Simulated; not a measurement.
P II, configuration [Ne] 3s1 3p2 4p1 (not the ground configuration).

Calculated with a radial shooting solver on a logarithmic mesh with Libxc functionals: Dirac Kohn-Sham, PBEsol, spin-unpolarised, spherical densities, finite nucleus; open shells fill j = l - 1/2 first; Fermi nuclear charge, rms radius 3.1889 fm.

Energy parts (hartree):
total: -340.16022
kinetic: 341.37825
electron-nucleus: -803.68175
Hartree: 143.98670
exchange-correlation: -21.84343

Orbitals (lengths in bohr, moments of r in powers of bohr; r(90%) holds 90 % of the orbital's charge):
1s1/2: occ. 2; eigenvalue (hartree) -77.16610; <r^4> 0.0005424; r(90%) 0.185
2s1/2: occ. 2; eigenvalue (hartree) -7.08066; <r^4> 0.1896; r(90%) 0.816
2p1/2: occ. 2; eigenvalue (hartree) -5.29492; <r^4> 0.1874; r(90%) 0.808
2p3/2: occ. 4; eigenvalue (hartree) -5.26117; <r^4> 0.1904; r(90%) 0.811
3s1/2: occ. 1; eigenvalue (hartree) -1.06901; <r^4> 19.52; r(90%) 2.60
3p1/2: occ. 2; eigenvalue (hartree) -0.71676; <r^4> 35.12; r(90%) 3.01
3p3/2: occ. 0; eigenvalue (hartree) -0.71385; <r^4> 35.50; r(90%) 3.02
3d3/2: occ. 0; eigenvalue (hartree) -0.27398; <r^4> 215.1; r(90%) 4.78
3d5/2: occ. 0; eigenvalue (hartree) -0.27390; <r^4> 215.4; r(90%) 4.78
4s1/2: occ. 0; eigenvalue (hartree) -0.26822; <r^4> 919.2; r(90%) 6.81
4p1/2: occ. 1; eigenvalue (hartree) -0.19666; <r^4> 1731; r(90%) 7.96
4p3/2: occ. 0; eigenvalue (hartree) -0.19624; <r^4> 1742; r(90%) 7.97

The highest occupied level is 4p1/2 at -5.351 eV. The configuration is held as typed, so some empty levels lie below it. The density falls to 0.001 e/bohr^3 at r = 4.46 bohr.

Time and hardware: the run behind this took 0.12 s (wall time) on one thread (processor not recorded).
